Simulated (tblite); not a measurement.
C3HCl3F3 (doublet state).
Atom-mapped SMILES: `[F:1][C:2]([CH:3]([F:4])[F:5])[C:6]([Cl:7])([Cl:8])[Cl:9]` (hydrogens: H10 on C3)

Structure used (GFN2-xTB), in Å, numbered top down from 1:
```xyz
10
C3HCl3F3 angstrom
F     -0.162   -0.506   -1.820
C     -0.097   -0.062   -0.561
C     -1.301   -0.352    0.272
F     -1.919    0.785    0.679
F     -0.977   -1.019    1.405
C      1.189    0.421   -0.081
Cl     2.056    1.320   -1.345
Cl     1.015    1.411    1.367
Cl     2.234   -1.039    0.356
H     -2.030   -0.953   -0.295
```

Level: GFN2-xTB in tblite, geometry and Hessian alike; calculated harmonic values, unscaled, isolated species. The method is semi-empirical: single wavenumbers can be off by several per cent or more. One conformer, not necessarily the lowest. Open shells enter through the occupations alone, without spin polarisation, and single modes of such species can be off by tens of per cent.

Harmonic wavenumbers (cm⁻¹): 25.5, 53.4, 92.4, 115.6, 173.4, 197.7, 226.1, 253.7, 282.9, 342.5, 428.9, 447.0, 486.3, 550.5, 581.9, 731.7, 872.3, 979.9, 1040.9, 1196.5, 1225.2, 1232.5, 1318.2, 2894.0.

A = 1241, B = 787.5, C = 757.5 MHz; mass 198.910 u (most abundant isotopes); point group C1, symmetry number 1; spin multiplicity 2.

Zero-point energy?

½Σν̃ = 7874 cm⁻¹ = 94.20 kJ/mol.

Entropy at 273.15 K, 1 bar (ideal gas, RRHO, classical rotation)?

Translation 173.05, rotation 126.32, vibration 126.75, spin (R ln 2) 5.76: S = 431.9 J/(mol K).

And Cp and H(273.15 K) − H(0)?

Cp = 142.37 J/(mol K), of which vibrations give 109.11 (their classical limit is 24 R = 199.5); H(273.15 K) − H(0) = 26.19 kJ/mol without the zero-point energy, 17.11 from vibrations.

How do the functions run with temperature in this model?

```
 T (K)  S (J/(mol K))  Cp (J/(mol K))  H − H(0) (kJ/mol)  G − H(0) (kJ/mol)  ln q(vib)
    50          269.5            59.8               2.28             -11.19       1.02
   100          319.0            85.3               5.93             -25.98       2.56
298.15          444.6           148.1              29.82            -102.73       8.39
373.15          479.5           163.0              41.51            -137.41      10.34
   500          529.9           181.4              63.43            -201.54      13.36
   750          607.9           202.0             111.67            -344.25      18.47
  1000          667.6           212.5             163.61            -503.98      22.73
```

q(vib) and H(0) count from the zero-point level.

Blend soft modes into free rotors: weight 1/[1 + (100 cm⁻¹/ν̃)⁴] for the oscillator and the rest for a rotor with moment μB/(μ + B), μ = h/(8π²ν), B = 10⁻⁴⁴ kg m². What vibrational entropy results?

112.82 J/(mol K) in place of 126.75, which changes −T·S at 273.15 K by +3.80 kJ/mol.

What must be added to the electronic energy to get the Gibbs energy at 273.15 K and 1 bar?

ZPE + [H(273.15 K) − H(0)] − T·S = 94.20 + 26.19 − 117.97 = 2.42 kJ/mol.

Which modes carry the vibrational entropy at 273.15 K?

25.5 cm⁻¹: 25.01; 53.4 cm⁻¹: 18.89; 92.4 cm⁻¹: 14.38; 115.6 cm⁻¹: 12.57; 173.4 cm⁻¹: 9.35; 197.7 cm⁻¹: 8.34 J/(mol K); the other 18 give 38.20 together.

Hindered rotation and anharmonicity are outside this model. Other conformers, if any are populated, would add a mixing term that is left out. The structure is chiral; the term R ln 2 for an equal mix with its mirror image is left out.

Time: 0.37 s of wall time. Hardware: an Arm Neoverse V2 with one thread, no GPU, on a shared host. This covers the Hessian and the dipole derivatives.
